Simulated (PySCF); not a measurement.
Q: What does the PBE0-D3(BJ)/def2-SVP structure of Cu(hfac)(SMe2) (`C[S](C)->[Cu]1[O]C(=CC(=[O]->1)C(F)(F)F)C(F)(F)F`) look like in three dimensions? (Singlet state.)

A: 
```
atom  x, y, z in Å
Cu1   -0.034   -1.052   -0.332
O2     1.705   -0.326   -0.822
C3     1.918    0.898   -0.975
C4     3.362    1.206   -1.401
F5     3.638    0.588   -2.548
F6     4.216    0.764   -0.480
F7     3.587    2.509   -1.574
C8     1.038    1.976   -0.814
C9    -0.305    1.823   -0.434
C10   -1.138    3.101   -0.234
F11   -2.304    2.998   -0.864
F12   -0.526    4.199   -0.679
F13   -1.386    3.273    1.066
O14   -0.936    0.771   -0.206
H15    1.415    2.981   -0.989
S16   -1.313   -2.775    0.124
C17   -2.672   -1.992    1.025
C18   -0.522   -3.720    1.446
H19   -2.294   -1.424    1.886
H20   -3.399   -2.750    1.348
H21   -3.147   -1.292    0.326
H22   -0.233   -3.067    2.281
H23   -1.203   -4.509    1.796
H24    0.376   -4.180    1.015
```

Orientation and origin are arbitrary. Atoms count from 1 in this order. The 2 Cu–O bonds span 1.947 Å (Cu1–O2) to 2.039 Å (Cu1–O14), a spread of 0.092 Å. O2 (oxygen bonded to C and Cu) is bent (angle 123.2°). Of the pairs four or more bonds apart, F7···H15 is among the closest relative to their van der Waals radii: 2.30 Å, 86 % of the sum of Bondi's values. S16 (sulfur bonded to 2 C and Cu) is pyramidal (angles 107.9°, 101.7° and 101.0°, sum 310.6°, 0.81 Å off the plane of its three neighbours).

Bonds between heavy atoms (Å): Cu1–O2 1.947, Cu1–O14 2.039, Cu1–S16 2.193, O2–C3 1.252, C3–C4 1.537, C3–C8 1.401, C4–F5 1.332, C4–F6 1.331, C4–F7 1.333, C8–C9 1.405, C9–C10 1.538, C9–O14 1.247, C10–F11 1.330, C10–F12 1.333, C10–F13 1.335, S16–C17 1.809, S16–C18 1.807.

Level of theory: PBE0-D3(BJ)/def2-SVP geometry optimisation, gas phase (PySCF).

Point group: C1 (no symmetry element, even within 0.4 Å). PBE0-D3(BJ)/def2-SVP frequencies: not computed here. Torsions: O14–Cu1–O2–C3 -1°, O2–Cu1–O14–C9 0°, O2–Cu1–S16–C17 160°, Cu1–O2–C3–C4 -178°, O2–C3–C8–C9 0°.

Cost: the PBE0-D3(BJ)/def2-SVP geometry optimisation behind this (24 atoms in its input) needed 19 min (wall time) on 2 threads of Intel Xeon 6975P-C, with a peak memory of 2.9 GiB. The host was shared with other jobs.
